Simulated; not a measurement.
Reactions of `[OH][Ti]([OH])([F])[Cl]`.

Program: an electronic-structure code. Geometries: PBE0-D4/def2-TZVP. ΔE: electronic, gas phase. CBS: MP2 limit from def2 TZ/QZ plus the TZ coupled-cluster correction, frozen cores. This one scheme is used for every species. Functionals use def2-TZVPP. def2 core potentials past Kr. For Mg, Se, Sn, Ti outer-core shells are correlated without core-valence functions, which leaves a few kJ/mol of doubt a bond. Scalar relativity is left out up to krypton. Each species was taken in one conformer, which may not be the lowest.

```json
{"reaction": "`[OH][Ti]([OH])([F])[Cl]` + `ClC[SiH2][SnH3]` → `[OH][Ti]([OH])([Cl])[Cl]` + `FC[SiH2][SnH3]`", "CCSD(T)/CBS(def2) (kcal/mol)": "?"}
{"reaction": "`[OH][Ti]([OH])([F])[Cl]` + `C#C[SiH2]S` → `[OH][Ti]([F])([SH])[Cl]` + `C#C[SiH2]O`", "CCSD(T)/CBS(def2) (kcal/mol)": "-1.9"}
{"reaction": "`[OH][Ti]([OH])([F])[Cl]` + `CC1=CC(C(F)(F)F)=[O+][Ti-]([F])([F])([F])[O]1` → `CC1=CC(C(F)(F)F)=[O+][Ti-]([OH])([OH])([Cl])[O]1` + `[F][Ti]([F])([F])[F]`", "CCSD(T)/CBS(def2) (kcal/mol)": "2.0"}
{"reaction": "`[OH][Ti]([OH])([F])[Cl]` + `C[O][Al]([OH])[Cl]` → `[OH][Ti]([OH])([OH])[F]` + `C[O][Al]([Cl])[Cl]`", "CCSD(T)/CBS(def2) (kcal/mol)": "?"}
{"reaction": "`[OH][Ti]([OH])([F])[Cl]` + `N[SiH2]C(N)[SiH3]` → `[NH2][Ti]([OH])([F])[Cl]` + `NC([SiH3])[SiH2]O`", "CCSD(T)/CBS(def2) (kcal/mol)": "1.2"}
{"reaction": "`[OH][Ti]([OH])([F])[Cl]` + `[NH2][Mg][F]` → `[NH2][Ti]([OH])([OH])[F]` + `[F][Mg][Cl]`", "CCSD(T)/CBS(def2) (kcal/mol)": "-13.2"}
{"reaction": "`[OH][Ti]([OH])([F])[Cl]` + `C[Se]CC=N` → `C[Se][Ti]([OH])([F])[Cl]` + `N=CCO`", "CCSD(T)/CBS(def2) (kcal/mol)": "13.6"}
{"reaction": "`[OH][Ti]([OH])([F])[Cl]` + `CBF` → `[OH][Ti]([OH])([F])[F]` + `CBCl`", "CCSD(T)/CBS(def2) (kcal/mol)": "9.0"}
```

Fill in the missing values. (Best estimate.)

The program gave: `[OH][Ti]([OH])([F])[Cl]` + `ClC[SiH2][SnH3]` → `[OH][Ti]([OH])([Cl])[Cl]` + `FC[SiH2][SnH3]`: +13.0 kcal/mol; `[OH][Ti]([OH])([F])[Cl]` + `C[O][Al]([OH])[Cl]` → `[OH][Ti]([OH])([OH])[F]` + `C[O][Al]([Cl])[Cl]`: +1.7 kcal/mol.

Largest T1 diagnostic: 0.025, for `[OH][Ti]([F])([SH])[Cl]`, so its coupled-cluster energy is less sure.

Wall times of runs on species here (3 to 20 atoms): PBE0-D4/def2-TZVPP single point (25 runs), 0.5 to 8.5 s each on 2 to 11 threads, plus one NVIDIA H100 GPU for 4 of the runs; PBE0-D4/def2-TZVP vibrational analysis (17 runs), 5.5 s to 4.1 min each on 2 to 4 threads, plus one NVIDIA H100 GPU for one of the runs. They ran on various AMD EPYC, Arm Neoverse and Intel Xeon processors (where recorded). Some hosts and some GPUs were shared with other jobs. The program was a development build.
